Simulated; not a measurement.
Reactions of C$_{2}$H$_{4}$F$_{2}$OSi, SMILES `C[Si](F)(F)C=O`.

Gas-phase electronic energies from the program, PBE0-D4/def2-TZVP geometries. CCSD(T)/CBS is the MP2 limit (def2-TZVPP, def2-QZVPP) plus CCSD(T) − MP2 in def2-TZVPP, frozen cores. This one scheme is used for every species. Functionals use def2-TZVPP. def2 core potentials past Kr. For Br, Sn outer-core shells are correlated without core-valence functions, which leaves a few kJ/mol of doubt a bond. Scalar relativity is left out up to krypton. Each species was taken in one conformer, which may not be the lowest.

| reaction | CCSD(T)/CBS(def2) (kJ/mol) |
| --- | --- |
| `C[Si](F)(F)C=O` + `CCO` → `CCO[Si](C)(F)F` + `C=O` | ? |
| `C[Si](F)(F)C=O` + `CCCCl` → `C[Si](F)(F)Cl` + `CCCC=O` | -178 |
| `C[Si](F)(F)C=O` + `[CH3][AlH][N]=C=O` → `C[Si](F)(F)N=C=O` + `[CH3][AlH][CH]=O` | 44 |
| `C[Si](F)(F)C=O` + H₂O → `C[Si](O)(F)F` + `C=O` | -141 |
| `C[Si](F)(F)C=O` + `CCCl` → `C[Si](C)(F)F` + `O=CCCl` | ? |
| `C[Si](F)(F)C=O` + `[NH2][SnH2][OH]` → `O=C[NH][SnH2][OH]` + `C[SiH](F)F` | -100 |
| `C[Si](F)(F)C=O` + `C=CCO` → `C=CCOC=O` + `C[SiH](F)F` | -65 |
| `C[Si](F)(F)C=O` + `N[SiH](Br)CO` → `C[Si](F)(F)CO` + `N[SiH](Br)C=O` | ? |
| `C[Si](F)(F)C=O` + `N[SiH](O)S[SiH3]` → `O=C[Si](F)(F)[SiH3]` + `CS[SiH](N)O` | 144 |

Fill in the missing values. (Estimate.)

The program gave: `C[Si](F)(F)C=O` + `CCO` → `CCO[Si](C)(F)F` + `C=O`: -146.2 kJ/mol; `C[Si](F)(F)C=O` + `CCCl` → `C[Si](C)(F)F` + `O=CCCl`: -51.9 kJ/mol; `C[Si](F)(F)C=O` + `N[SiH](Br)CO` → `C[Si](F)(F)CO` + `N[SiH](Br)C=O`: -1.9 kJ/mol.

Largest T1 diagnostic: 0.016, for `O=C[NH][SnH2][OH]`.

Wall times of runs on species here (3 to 15 atoms): PBE0-D4/def2-TZVPP single point (26 runs), 0.2 to 6.5 s each on 2 to 4 threads, plus one NVIDIA H100 GPU for one of the runs; PBE0-D4/def2-TZVP vibrational analysis (18 runs), 0.8 s to 3.6 min each on 2 to 4 threads. They ran on various AMD EPYC, Arm Neoverse and Intel Xeon processors (where recorded). Some hosts and some GPUs were shared, and the program was a development build.
